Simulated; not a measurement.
Reaction (formal exchange of groups at the Si–H bond): `C=C=C[SiH2]C` + `CC1(F)C=C1` → `C=C=C[SiH](C)F` + `CC1C=C1`

Computed with an electronic-structure code on PBE0-D4/def2-TZVP structures; ΔE is electronic, products minus reactants. CCSD(T)/CBS is the MP2 limit (def2-TZVPP, def2-QZVPP) plus CCSD(T) − MP2 in def2-TZVPP, frozen cores. Functionals use def2-TZVPP. B3LYP here is the variant with VWN-RPA as its local correlation; programs differ in this. One conformer a species, not always the lowest.

Is it downhill or uphill in electronic energy at CCSD(T)/CBS, and by how much? (An estimate is asked.)

Computed: Downhill: ΔE = -44.5 kcal/mol.

What do these levels give: B3LYP-D4, ωB97X-V, r2SCAN, B3LYP, HF/def2-TZVPP, MP2/def2-TZVPP? (An estimate is asked.)

Computed: B3LYP-D4 -42.2, ωB97X-V -41.3, r2SCAN -41.7, B3LYP -42.2, HF/def2-TZVPP -44.1, MP2/def2-TZVPP -45.8 kcal/mol.

Largest T1 diagnostic among the species: 0.012.

From PBE to PBE0 (25 % exact exchange), in def2-TZVPP and without D4, ΔE moves by −1.4 kcal/mol.

Wall times of runs on species here (10 to 13 atoms): PBE0-D4/def2-TZVPP single point (4 runs), 2.6 to 4 s each; CCSD(T)/def2-TZVPP single point (4 runs), 64 s to 12 min each. They ran on 2 to 4 threads of various AMD EPYC and Arm Neoverse processors. The hosts were shared with other jobs. The program was a development build.
